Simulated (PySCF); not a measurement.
Delta-SCF ions had no search for a lower state. 

Cartesian coordinates (Å):
```xyz
18

Al     1.4268    -0.4303     0.1341
O      1.7990     0.9481    -0.9278
O      1.2846    -1.8987    -0.8735
O      2.5979    -0.7397     1.4064
O     -0.1724    -0.0178     0.7977
Si    -1.6218    -0.4443     0.1530
O     -2.2894     0.8755    -0.6114
O     -1.4397    -1.7624    -0.8250
O     -2.7604    -0.8603     1.3120
H      2.5634     0.8675    -1.5050
H      1.5330    -2.6963    -0.3923
H      2.3808    -0.3080     2.2390
H     -1.6256     1.5934    -0.7273
H     -0.4812    -1.9386    -0.9919
H     -3.3601    -0.1158     1.4366
O     -0.1882     2.6384    -0.3386
H     -0.2319     2.1047     0.4742
H      0.5766     2.1782    -0.7675
```
Charge -1, spin multiplicity 1.

Estimate the vertical detachment energy (Delta-SCF), HOMO, charge on the central atom (meta-Löwdin), charge on the central atom (Mulliken) and total energy that PySCF with CAM-B3LYP-D3(BJ)/def2-SVPD // B3LYP-D3(BJ)/def2-SVP returns for this input.


| Quantity | Value |
|---|---|
| vertical detachment energy (Delta-SCF) | 6.77 eV |
| HOMO | -5.99 eV |
| charge on the central atom (meta-Löwdin) | 1.20 e |
| charge on the central atom (Mulliken) | 1.30 e |
| total energy | -1138.3650 Ha |
